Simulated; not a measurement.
Question: Md2+, configuration [Rn] 5f13. Calculated with a radial shooting solver on a logarithmic mesh with Libxc functionals: Dirac Kohn-Sham, BLYP, spin-unpolarised, spherical densities, point nucleus; open shells fill j = l - 1/2 first. Some entries of the table are withheld. Estimate them.

orbital  occ.  eigenvalue (eV)  <r^2> (bohr^2)
1s1/2       2        -146268.0       0.0001977
2s1/2       2        -28346.65        0.002867
2p1/2       2        -27394.10        0.001932
2p3/2       4        -21222.51        0.003089
3s1/2       2        -7368.051         0.01867
3p1/2       2        -6938.990         0.01662
3p3/2       4        -5482.163         0.02264
3d3/2       4        -4836.507         0.01678
3d5/2       6        -4559.495         0.01835
4s1/2       2        -1983.042         0.08502
4p1/2       2        -1785.347             (1)
4p3/2       4        -1388.080             (2)
4d3/2       4              (3)          0.1063
4d5/2       6              (4)          0.1140
4f5/2       6        -614.5908          0.1025
4f7/2       8        -595.0512          0.1060
5s1/2       2        -467.4039          0.3457
5p1/2       2        -385.7013             (5)
5p3/2       4        -281.8382             (6)
5d3/2       4        -164.5086          0.5798
5d5/2       6        -149.2591          0.6264
6s1/2       2         -76.4349           1.693
6p1/2       2         -52.2615             (7)
6p3/2       4         -36.6139             (8)
5f5/2       6         -21.0909           1.395
5f7/2       7         -18.9443           1.524

Answer: 
(1) 4p1/2 <r^2> (bohr^2): 0.08389
(2) 4p3/2 <r^2> (bohr^2): 0.1094
(3) 4d3/2 eigenvalue (eV): -1084.563
(4) 4d5/2 eigenvalue (eV): -1014.637
(5) 5p1/2 <r^2> (bohr^2): 0.3682
(6) 5p3/2 <r^2> (bohr^2): 0.4814
(7) 6p1/2 <r^2> (bohr^2): 2.125
(8) 6p3/2 <r^2> (bohr^2): 3.113

Timing: the calculation behind this took 0.29 s on one thread (processor not recorded).
